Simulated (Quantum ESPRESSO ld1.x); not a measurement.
Species: Np II. Configuration: [Rn] 5f4 6d1 7p1 (not the ground configuration). Calculated with ld1.x of Quantum ESPRESSO 7.5: scalar-relativistic Kohn-Sham, LDA (Slater exchange, VWN5 correlation), spin-polarised, spherical densities, point nucleus; open shells are filled with parallel spins first.

Normalised radial functions P(r) = r R(r), r in bohr:

```
   r/bohr * 6p up (the largest magnitude, 0.845, reaches the edge; | marks zero)
 0.001988                             *
  0.00276                             *
 0.003831                             |*
 0.005318                             |*
 0.007383                             | *
  0.01025                             | *
  0.01423                             |  *
  0.01959                             |    *
   0.0272                             |    *
  0.03776                             |    *
  0.05241                             | *
  0.07276                          *  |
    0.101                      *      |
   0.1402                        *    |
   0.1931                             |    *
    0.268                             |         *
   0.3721                             |*
   0.5165                *            |
   0.7171                  *          |
   0.9954                             |         *
    1.382                             |                          *
    1.903                             |                         *
    2.642                             |             *
    3.667                             |   *
    5.091                             |*
    7.067                             *
     9.81                             *
    13.62                             *
```

6p up: eigenvalue -32.413 eV, 4 radial nodes at r = 0.0587, 0.167, 0.383, 0.868 bohr, <r> = 1.77 bohr, 90 % of the charge inside 2.55 bohr.

Cost: the calculation behind this took 0.91 s (wall time) on one thread (processor not recorded).
